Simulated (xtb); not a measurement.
HBF, charge +1, singlet, at a GFN2-xTB geometry (a state made from the parent by changing its charge), atoms displaced at random by about 0.02 Å a coordinate; GFN2-xTB run with xtb.

The xtb input:
```
$ xtb mol.xyz --gfn 2 --chrg 1 --opt --input xcontrol --json

# file mol.xyz
3

B      0.01423040     0.02229429    -0.63304828
F      0.00357949     0.02010162     0.58355401
H      0.00230535    -0.00314344    -1.82059769

# file xcontrol
$opt
  engine=lbfgs
$end
```

Write the output that xtb gives for this input, abridged.


```
   ID    Z sym.   atoms
    1    5 B      1
    2    9 F      2
    3    1 H      3

           -------------------------------------------------
          |                Calculation Setup                |
           -------------------------------------------------

           -------------------------------------------------
          |                 G F N 2 - x T B                 |
           -------------------------------------------------

          ...................................................
          :                      SETUP                      :
          :.................................................:
          :  # basis functions                   9          :
          :  # atomic orbitals                   9          :
          :  # shells                            5          :
          :  # electrons                        10          :
          :  max. iterations                   250          :
          :  Hamiltonian                  GFN2-xTB          :
          :  restarted?                      false          :
          :  GBSA solvation                  false          :
          :  PC potential                    false          :
          :  electronic temp.          300.0000000     K    :
          :  accuracy                    1.0000000          :
          :  -> integral cutoff          0.2500000E+02      :
          :  -> integral neglect         0.1000000E-07      :
          :  -> SCF convergence          0.1000000E-05 Eh   :
          :  -> wf. convergence          0.1000000E-03 e    :
          :  Broyden damping             0.4000000          :
          :  net charge                          1          :
          :  unpaired electrons                  0          :
          ...................................................

 iter      E             dE          RMSdq      gap      omega  full diag
   1     -5.9495591 -0.594956E+01  0.172E+01    5.15       0.0  T
   2     -5.9653081 -0.157490E-01  0.997E+00    5.24       1.0  T
   3     -5.8912347  0.740734E-01  0.626E+00    5.41       1.0  T
   4     -5.9926489 -0.101414E+00  0.986E-01    5.64       1.0  T
   5     -5.9935345 -0.885559E-03  0.283E-01    5.77       1.0  T
   6     -5.9936599 -0.125459E-03  0.177E-01    5.71       1.0  T
   7     -5.9936776 -0.177205E-04  0.377E-02    5.71       1.5  T
   8     -5.9936825 -0.483191E-05  0.440E-03    5.71      13.1  T
   9     -5.9936825 -0.252652E-08  0.262E-03    5.72      22.0  T
  10     -5.9936825 -0.126137E-07  0.359E-05    5.72    1608.4  T
  11     -5.9936825  0.127018E-10  0.634E-05    5.72     910.7  T

   *** convergence criteria satisfied after 11 iterations ***

         :::::::::::::::::::::::::::::::::::::::::::::::::::::
         ::                     SUMMARY                     ::
         :::::::::::::::::::::::::::::::::::::::::::::::::::::
         :: total energy              -5.945591799248 Eh    ::
         :: gradient norm              0.038592764755 Eh/a0 ::
         :: HOMO-LUMO gap              5.715421933361 eV    ::
         ::.................................................::
         :: SCC energy                -5.993682479995 Eh    ::
         :: -> isotropic ES            0.192064567942 Eh    ::
         :: -> anisotropic ES         -0.006775781137 Eh    ::
         :: -> anisotropic XC         -0.001934640212 Eh    ::
         :: -> dispersion             -0.000247147139 Eh    ::
         :: repulsion energy           0.048090680748 Eh    ::
         :: add. restraining           0.000000000000 Eh    ::
         :: total charge               1.000000000000 e     ::
         :::::::::::::::::::::::::::::::::::::::::::::::::::::

      -----------------------------------------------------------
     |                       L-ANC optimizer                     |
      -----------------------------------------------------------
          low memory version by Sebastian Ehlert

          ...................................................
          :                      SETUP                      :
          :.................................................:
          :   energy convergence        0.5000000E-05 Eh    :
          :   grad. convergence         0.1000000E-02 Eh/a0 :
          :   optimization log               true           :
          :   writing optlog all                1     steps :
          :   Hessian reset                    20     steps :
          :   maximium step len.        1.0000000     a0    :
          :   LBFGS images                     20           :
          ...................................................
 * calculating model hessian...
Using Lindh-Hessian (1995)
 Shifting diagonal of input Hessian by    1.0000000000000000E-002
 Lowest  eigenvalues of input Hessian
    0.000000    0.000000    0.000000    0.000000    0.000000    0.000000
    0.279366    0.433430    2.040688
 Highest eigenvalues
    0.000000    0.000000    0.000000    0.279366    0.433430    2.040688

........................................................................
.............................. CYCLE    1 ..............................
........................................................................

 iter      E             dE          RMSdq      gap      omega  full diag
   1     -6.0010235 -0.600102E+01  0.231E-01    5.85       0.0  T
   2     -6.0010883 -0.648899E-04  0.151E-01    5.84       1.0  T
   3     -6.0011269 -0.385771E-04  0.702E-02    5.84       1.0  T
   4     -6.0011273 -0.354615E-06  0.168E-02    5.84       3.4  T
   5     -6.0011275 -0.197975E-06  0.159E-03    5.84      36.3  T
   6     -6.0011275  0.555955E-10  0.434E-04    5.84     133.2  T
   7     -6.0011275 -0.288312E-09  0.695E-05    5.84     830.2  T
 * total energy  :    -5.9462120 Eh     change       -0.6201831E-03 Eh
   gradient norm :     0.0043995 Eh/a0  converged?    E=F G=F D=F
   step length   :     0.0361025 a0

........................................................................
[...]
 * total energy  :    -5.9462337 Eh     change       -0.2175529E-04 Eh
 * total energy  :    -5.9462392 Eh     change       -0.5437959E-05 Eh
 * total energy  :    -5.9462421 Eh     change       -0.2920376E-05 Eh
   *** GEOMETRY OPTIMIZATION CONVERGED AFTER 4 CYCLES ***
[...]
 ---------------------------------

           -------------------------------------------------
          |                Final Singlepoint                |
           -------------------------------------------------

          ...................................................
          :                      SETUP                      :
          :.................................................:
          :  # basis functions                   9          :
          :  # atomic orbitals                   9          :
          :  # shells                            5          :
          :  # electrons                        10          :
          :  max. iterations                   250          :
          :  Hamiltonian                  GFN2-xTB          :
          :  restarted?                      false          :
          :  GBSA solvation                  false          :
          :  PC potential                    false          :
          :  electronic temp.          300.0000000     K    :
          :  accuracy                    1.0000000          :
          :  -> integral cutoff          0.2500000E+02      :
          :  -> integral neglect         0.1000000E-07      :
          :  -> SCF convergence          0.1000000E-05 Eh   :
          :  -> wf. convergence          0.1000000E-03 e    :
          :  Broyden damping             0.4000000          :
          :  net charge                          1          :
          :  unpaired electrons                  0          :
          ...................................................

 iter      E             dE          RMSdq      gap      omega  full diag
   1     -6.0023779 -0.600238E+01  0.944E-06    5.87       0.0  T
   2     -6.0023779 -0.976996E-14  0.622E-06    5.87    9275.6  T
   3     -6.0023779 -0.355271E-14  0.533E-07    5.87  100000.0  T

   *** convergence criteria satisfied after 3 iterations ***

         :::::::::::::::::::::::::::::::::::::::::::::::::::::
         ::                     SUMMARY                     ::
         :::::::::::::::::::::::::::::::::::::::::::::::::::::
         :: total energy              -5.946242095927 Eh    ::
         :: gradient norm              0.000543847399 Eh/a0 ::
         :: HOMO-LUMO gap              5.865712184021 eV    ::
         ::.................................................::
         :: SCC energy                -6.002377923675 Eh    ::
         :: -> isotropic ES            0.192414805966 Eh    ::
         :: -> anisotropic ES         -0.006678103347 Eh    ::
         :: -> anisotropic XC         -0.001943328269 Eh    ::
         :: -> dispersion             -0.000247592383 Eh    ::
         :: repulsion energy           0.056135827749 Eh    ::
         :: add. restraining           0.000000000000 Eh    ::
         :: total charge               1.000000000000 e     ::
         :::::::::::::::::::::::::::::::::::::::::::::::::::::

           -------------------------------------------------
          |                Property Printout                |
           -------------------------------------------------

    * Orbital Energies and Occupations

         #    Occupation            Energy/Eh            Energy/eV
      -------------------------------------------------------------
         1        2.0000           -1.2288857             -33.4397
         2        2.0000           -0.9471759             -25.7740
         3        2.0000           -0.9399936             -25.5785
         4        2.0000           -0.9399936             -25.5785
         5        2.0000           -0.8591944             -23.3799 (HOMO)
         6                         -0.6436335             -17.5142 (LUMO)
         7                         -0.6436332             -17.5141
         8                         -0.2009281              -5.4675
         9                          0.6703622              18.2415
      -------------------------------------------------------------
                  HL-Gap            0.2155610 Eh            5.8657 eV
             Fermi-level           -0.7514139 Eh          -20.4470 eV

     #   Z          covCN         q      C6AA      α(0)
     1   5 B        1.660     0.552    29.778    11.500
     2   9 F        0.722     0.200     7.829     3.304
     3   1 H        0.938     0.248     0.884     1.470

 Mol. C6AA /au·bohr⁶  :         80.776877
 Mol. C8AA /au·bohr⁸  :       2334.526573
 Mol. α(0) /au        :         16.273829

Wiberg/Mayer (AO) data.
largest (>0.10) Wiberg bond orders for each atom

 ---------------------------------------------------------------------------
     #   Z sym  total        # sym  WBO       # sym  WBO       # sym  WBO
 ---------------------------------------------------------------------------
     1   5 B    2.828 --     2 F    1.896     3 H    0.932
     2   9 F    1.903 --     1 B    1.896
     3   1 H    0.938 --     1 B    0.932
 ---------------------------------------------------------------------------

Topologies differ in total number of bonds
Writing topology from bond orders to xtbtopo.mol

molecular dipole:
                 x           y           z       tot (Debye)
 q only:        0.013       0.024      -1.290
   full:        0.014       0.027      -1.085       2.759
molecular quadrupole (traceless):
                xx          xy          yy          xz          yz          zz
 q only:       -1.951       0.000      -1.950      -0.023      -0.014       3.900
  q+dip:       -2.225       0.001      -2.224      -0.018       0.006       4.448
   full:       -0.988       0.001      -0.987      -0.020      -0.030       1.975

optimized geometry written to: xtbopt.xyz

           -------------------------------------------------
          | TOTAL ENERGY               -5.946242095927 Eh   |
          | GRADIENT NORM               0.000543847399 Eh/α |
          | HOMO-LUMO GAP               5.865712184021 eV   |
           -------------------------------------------------
```
